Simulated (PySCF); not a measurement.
## How the electrostatic solvation energy scales with the dielectric constant

System: H8NSi2, charge +1, singlet, at a GFN2-xTB geometry. Level: PBE0/6-31G (PySCF). Sums are taken with unrounded values, so a last digit can differ.

IEF-PCM at a fixed geometry gives E(solvent) - E(gas) = -58.29 kcal/mol in water (ε = 78.3553). Other solvents: dimethylsulfoxide (ε = 46.826), dichloromethane (ε = 8.93), chloroform (ε = 4.7113).

### Question
Estimate the other solvents by scaling with f(ε) = 1 - 1/ε (Born, for a charge).

### Answer
f = 0.9872 for water; each estimate is -58.29 × f(ε)/0.9872.
| solvent | f(ε) | estimate (kcal/mol) | IEF-PCM run (kcal/mol) |
|---|---|---|---|
| dimethylsulfoxide | 0.9786 | -57.79 | -57.76 |
| dichloromethane | 0.8880 | -52.43 | -52.18 |
| chloroform | 0.7877 | -46.51 | -46.08 |
A sphere with this energy has the Born radius q²f/(2|ΔE|) = 2.81 Å. Cavity and dispersion terms are in neither column.
